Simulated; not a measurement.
Question: These are the eigenvalues of the occupied orbitals of an atom or ion with whole-number occupations (eV). Calculated with a radial shooting solver on a logarithmic mesh with Libxc functionals: scalar-relativistic Kohn-Sham, PBEsol, spin-polarised, spherical densities, finite nucleus; Fermi nuclear charge, rms radius of each element as measured or else 0.836 A^(1/3) + 0.57 fm.

1s up: -109897.5
1s down: -109897.5
2s up: -20400.40
2s down: -20400.37
2p up: -17091.10
2p down: -17091.06
3s up: -5129.887
3s down: -5129.781
3p up: -4205.337
3p down: -4205.225
3d up: -3372.486
3d down: -3372.393
4s up: -1306.060
4s down: -1305.956
4p up: -1003.561
4p down: -1003.461
4d up: -688.8642
4d down: -688.7547
4f up: -351.8243
4f down: -351.6864
5s up: -305.2571
5s down: -304.8684
5p up: -213.0413
5p down: -212.5476
5d up: -113.6873
5d down: -112.9851
6s up: -69.5924
6s down: -68.1718
6p up: -46.8351
6p down: -45.3196
5f up: -27.0569
7s up: -23.2189

Which element is it, and in what charge state? The configuration may be excited. Open shells, if any, are filled with parallel spins first.

Answer: Z = 90, thorium, charge +3: Th3+ in [Hg] 5f1 6p5 7s1. The list shows which subshells hold electrons but not how many an open one holds; the 1s level, -4038.7 hartree, gives Z - s = 89.9 by -(Z - s)^2/2, which with screening and relativity narrows Z to a few neighbours, and the depths of the outer levels then fix element, charge and occupations together.

Run time: the run behind this took 0.39 s (wall time) on one thread (processor not recorded).
